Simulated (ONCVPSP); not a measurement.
## Cutoff test, Fr, ONCV

ONCVPSP 4.0.1 input, shortened (lines: element, Z, core and valence counts, functional; n l f; lmax; l rc ep ncon nbas qcut; lloc lpopt rc5 dvloc0; l nproj debl; icmod fcfact rcfact), PBEsol, scalar-relativistic:

```
  Fr 87.00   14    3  -116133      upf
    1    0    2.00
    2    0    2.00
    2    1    6.00
    3    0    2.00
    3    1    6.00
    3    2   10.00
    4    0    2.00
    4    1    6.00
    4    2   10.00
    4    3   14.00
    5    0    2.00
    5    1    6.00
    5    2   10.00
    6    0    2.00
    6    1    6.00
    6    2    0.50
    7    0    0.50
    2
    0    3.95    0.00    5    9    1.30
    1    3.65    0.00    4    7    4.00
    2    4.00    0.00    4    7    2.30
    1    5    3.65    0.00
    0    2    3.60
    1    0    4.00
    2    2    2.90
    0    0.00    0.00
```

**Question.** For each optimised wave give the share of its norm inside rc, the residual kinetic energy above qcut (Ha) and the cutoffs (Ha) for errors of 10, 1, 0.1 and 0.01 mHa per electron.

**Answer.**

```
         wave  norm inside rc  residual KE  10 mHa  1 mHa  0.1 mHa  0.01 mHa
           7s           0.223      1.6e-03     0.3    1.0      4.4      12.9
s projector 2           0.186      9.8e-01     9.3   16.0     18.4      19.9
           6p           0.943      1.3e-08     2.4    3.4      4.1       4.8
           6d           0.211      2.0e-04     1.2    2.1      3.0       9.2
d projector 2           0.218      3.5e-01    14.2   18.1     26.2      41.7
```

The occupied waves need 3.4 Ha and 4.4 Ha for 1 and 0.1 mHa. The cutoffs count occupied waves only; projector 2 of the d channel, the hardest unoccupied one, needs 18 Ha at the loose tolerance. Note: no bound ghost flagged; GHOST(+) flagged for d at 73.8 eV, d at 409.6 eV. 1 of 4 tests not solved or not reliable.

The ONCVPSP run behind this took 3.9 s of wall time on one thread (processor not recorded).
